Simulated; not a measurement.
## A barrier at the coupled-cluster level

Start structure (CH4AlClO2, singlet), relaxed at PBE0-D4/def2-TZVP:

```
atom    x (Å)    y (Å)    z (Å)
 Al1  -0.4869  -0.5570   1.1820
  O2  -0.8175   0.9262   1.9087
  O3   0.1581  -0.7504  -0.3474
  C4   0.5881   0.0563  -1.4026
  H5   0.4771   1.1274  -1.1911
 Cl6  -0.9156  -2.2694   2.2733
  H7  -0.6602   1.7747   1.4995
  H8   0.0129  -0.1703  -2.3058
  H9   1.6439  -0.1375  -1.6164
```

The step: CH₄AlClO₂ ([CH3][O][Al]([OH])[Cl]) → CH₂AlClO ([Cl][Al]1[CH2][O]1) + H₂O (still joined by a long Al–O bond); bonds formed: Al1–C4, O2–H5; bonds broken: C4–H5; bonds weakened to dative contacts: Al1–O2. Computed with an electronic-structure code (basis: def2-TZVPP and def2-QZVPP); correlated methods freeze the cores. Extrapolation: Hartree–Fock as exp(−7.88 √X), correlation as X^−2.97. Energies below are by CCSD(T) at an estimated basis limit (MP2 extrapolated from triple and quadruple zeta, plus CCSD(T) − MP2 in triple zeta).

(1) What are the electronic barrier and the energy of the step, from the start structure to the end structure? (Judge from chemistry; the value comes from the calculation.)

No T1 diagnostic of these runs exceeds 0.014.

## Answers

(1) By the calculation: Barrier 72.11 kcal/mol; step energy 59.43 kcal/mol (uphill); reverse barrier, their difference, 12.68 kcal/mol. Barrier and step energy count from the start structure, the reverse barrier from the end structure.

The saddle point: One imaginary mode of 878i cm⁻¹.
```json
{"pair": "Al1–C4", "start (Å)": "2.87", "saddle (Å)": "1.97", "end (Å)": "1.88"}
{"pair": "O2–H5", "start (Å)": "3.37", "saddle (Å)": "1.11", "end (Å)": "0.97"}
{"pair": "Al1–O2", "start (Å)": "1.68", "saddle (Å)": "1.86", "end (Å)": "1.94"}
{"pair": "C4–H5", "start (Å)": "1.10", "saddle (Å)": "1.70", "end (Å)": "2.99"}
```

Zero-point energy (harmonic, PBE0-D4): ZPE is 36.06 kcal/mol at the start and 33.54 kcal/mol at the saddle, so the barrier goes from 72.11 to 69.59 kcal/mol.

Labels in which every atom is bracketed show which atoms are joined, not bond orders.

For scale, one of the runs: CCSD(T)/def2-TZVPP, 233 basis functions, launched by `dft run in.yaml --threads 4 --pin off --events-out ev --progress --plain --max-ram 9574MiB`. The run took 2.5 min on 4 CPU threads of an Intel Xeon (shared host), with 4.1 GiB of host memory at its peak.
